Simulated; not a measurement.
Predict a relaxed structure of ZrCp2Cl2 (C₁₀H₁₀Cl₂Zr), charge 0, singlet, at PBE-D4/def2-SVP.


```tsv
atom	x (Å)	y (Å)	z (Å)
Zr1	-0.327	0.609	0.076
C2	0.535	-1.038	-1.633
C3	0.881	0.255	-2.116
C4	-0.330	0.936	-2.456
C5	-1.417	0.070	-2.172
C6	-0.889	-1.145	-1.638
H7	1.239	-1.817	-1.317
H8	1.895	0.662	-2.212
H9	-0.405	1.963	-2.831
H10	-2.479	0.311	-2.289
H11	-1.476	-2.015	-1.316
C12	0.299	-1.382	1.481
C13	-0.619	-0.639	2.272
C14	-0.011	0.609	2.602
C15	1.297	0.625	2.040
C16	1.488	-0.594	1.330
H17	0.133	-2.387	1.075
H18	-1.633	-0.951	2.547
H19	-0.480	1.423	3.168
H20	2.012	1.452	2.102
H21	2.397	-0.887	0.791
Cl22	0.552	2.866	-0.045
Cl23	-2.661	1.074	0.542
```
The metal has 12 neighbours: C 2.53 Å, C 2.53 Å, C 2.55 Å, C 2.56 Å, C 2.52 Å, C 2.52 Å, C 2.54 Å, C 2.55 Å, C 2.55 Å, C 2.51 Å, Cl 2.42 Å, Cl 2.43 Å. This is one stationary point.

In the def2 sets Zr takes a core potential; there is no spin–orbit coupling. The relaxation made no stability test and no search for a lower SCF solution.

Cost: the PBE-D4/def2-SVP relaxation behind this (23 atoms in its input) needed 24 s of wall time on 4 threads of Arm Neoverse V2. Command: `dft run in.yaml --threads 4 --pin off --events-out ev --progress --plain --max-ram 6963MiB`. The host was shared with other jobs. The program was a development build.
